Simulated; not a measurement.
The numbers below are computed, except where a source is named.
No+, 101 electrons, occupied as [Rn] 5f12.5 6d1.5 7s1 (fractional occupations, a model configuration).

Level of theory: scalar-relativistic Kohn-Sham, r2SCAN, spin-unpolarised, spherical densities, finite nucleus; meta-GGA in the generalised Kohn-Sham scheme; Fermi nuclear charge, rms radius 5.9 fm (estimated from 0.836 A^(1/3) + 0.57 fm) (a radial shooting solver on a logarithmic mesh with Libxc functionals).

Energy parts (hartree):
part                       energy
total                 -36545.2894
kinetic                45166.2769
electron-nucleus      -94493.1599
Hartree                13352.4659
exchange-correlation    -570.8723

Orbitals (lengths in bohr, moments of r in powers of bohr; r(90%) holds 90 % of the orbital's charge):
orbital,occ.,eigenvalue (hartree),r(90%),<r>
1s,2,-5516.493,0.0218,0.01161
2s,2,-1076.733,0.0765,0.04869
2p,6,-857.1141,0.0770,0.04691
3s,2,-281.4820,0.186,0.1260
3p,6,-221.7495,0.199,0.1328
3d,10,-177.9151,0.188,0.1217
4s,2,-76.50534,0.386,0.2701
4p,6,-57.03551,0.426,0.2955
4d,10,-40.24390,0.450,0.3054
4f,14,-23.51055,0.451,0.2946
5s,2,-18.16069,0.770,0.5473
5p,6,-11.91631,0.881,0.6216
5d,10,-6.09012,1.04,0.7142
5f,12.5,-0.76023,1.58,0.9994
6s,2,-2.89521,1.70,1.194
6p,6,-1.41959,2.19,1.511
6d,1.5,-0.29232,4.13,2.627
7s,1,-0.40452,4.70,3.243

The highest occupied level is 6d at -7.954 eV. The electron density at the nucleus is 1.636e+07 e/bohr^3 (large components only).

Timing: the run behind this took 0.18 s (wall time) on one thread (processor not recorded).
